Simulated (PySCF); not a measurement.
TaCp(OMe)4, C9H17O4Ta (singlet state).
Bonds: Ta1–C2, Ta1–C3, Ta1–C4, Ta1–C5, Ta1–C6, Ta1–O12, Ta1–O17, Ta1–O22, Ta1–O27, C2–C3, C2–C6, C3–C4, C4–C5, C5–C6, O12–C13, O17–C18, O22–C23, O27–C28. Hydrogens: H7 on C2; H8 on C3; H9 on C4; H10 on C5; H11 on C6; H14, H15, H16 on C13; H19, H20, H21 on C18; H24, H25, H26 on C23; H29, H30, H31 on C28.

Definitions: NICS(0) = −σiso at the ring centroid; NICS(1) = −σiso and NICS(1)zz = −σzz at ±1 Å along the ring normal z. Level: GIAO KT2/pcSseg-1 (def2-TZVP on Ta) (PySCF, non-relativistic apart from core potentials, gas phase) on the PBE0-D3(BJ)/def2-SVP geometry, one conformer. Atoms past krypton carry core potentials. Spin–orbit coupling is left out although an atom past zinc is present.

Ring bond lengths (Å): C2–C3 1.416, C3–C4 1.414, C4–C5 1.416, C5–C6 1.417, C6–C2 1.416.

**Question.** What do the NICS probes read (ppm)?

**Answer.** 
| ring | type | NICS(0) | NICS(1), two faces | NICS(1)zz, two faces | rms pucker (Å) | centre to ring atoms, mean (Å) |
| --- | --- | --- | --- | --- | --- | --- |
| C2–C3–C4–C5–C6 | 5-membered carbocycle | -15.2 | -23.5 / -9.7 | -27.4 / -29.2 | 0.00 | 1.20 |

**Question.** What do they say, and how far can they be read as aromaticity?

**Answer.** 
- C2–C3–C4–C5–C6: mean NICS(1)zz -28.3 ppm, shielded. C2, C3, C4, C5, C6 have four or more neighbours; no verdict on aromaticity is drawn.

**Question.** At the first NICS(1) probe listed for ring C2–C3–C4–C5–C6, 1 Å off the ring, what do the in-plane components average?

**Answer.** The isotropic value is a third of the trace: (3 × -23.5 − (-27.4))/2 = -21.6 ppm.

**Question.** List the ring angles.

**Answer.** 
- C2–C3–C4–C5–C6: C2 108.0°, C3 108.0°, C4 108.0°, C5 108.0°, C6 108.0°; sum 540.0° against 540° for a flat convex ring.

**Question.** How do the values depend on the level or the medium?

**Answer.** 
```csv
level,"NICS(0), C2–C3–C4–C5–C6","mean NICS(1)zz, C2–C3–C4–C5–C6"
"KT2/pcSseg-1 (def2-TZVP on Ta), gas",-15.2,-28.3
"PBE0/pcSseg-1 (def2-TZVP on Ta), gas",-15.8,-30.8
```

The geometry is the same throughout.

Hardware: 2 threads, Intel Xeon 6975P-C (x86_64), shared host. Cost: 88 s wall, 3.2 min CPU, 2.8 GiB resident at most. This is the whole shielding run at KT2/pcSseg-1 (def2-TZVP on Ta), SCF included.
